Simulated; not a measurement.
Charge is removed step by step from the 4p down level of the cadmium ion Cd3+, starting from [Ar] 3d10 4s2 4p(up 3, down 3) 4d9. All-electron calculation, scalar-relativistic Kohn-Sham, PBEsol, spin-polarised, spherical densities, point nucleus; open shells are filled with parallel spins first (spin-orbit coupling, left out, can overturn this in heavy ions). Program: a radial shooting solver on a logarithmic mesh with Libxc functionals. At the starting occupation the eigenvalue is -101.76 eV. Estimate the energy to remove one whole electron from this level, the eigenvalue at the end, and how far E(n) bends from a straight line.

Answer. Delta-SCF 110.84 eV; final eigenvalue -120.21 eV; the deviation from the straight line is -2.306 eV at 0.5 electron removed, the largest on the grid computed. Slater's transition state (half an electron removed) gives 110.84 eV. Integrating minus the eigenvalue over the occupation (Janak's theorem) gives 110.89 eV. In this scalar-relativistic scheme the density is built from large components alone, so the theorem holds only approximately. The mean slope of the eigenvalue, de/dn, is 18.4 eV per electron.

Time and hardware: 11 timed runs behind this took 0.18 to 0.19 s of wall time each (median 0.18 s), on one thread (processor not recorded).
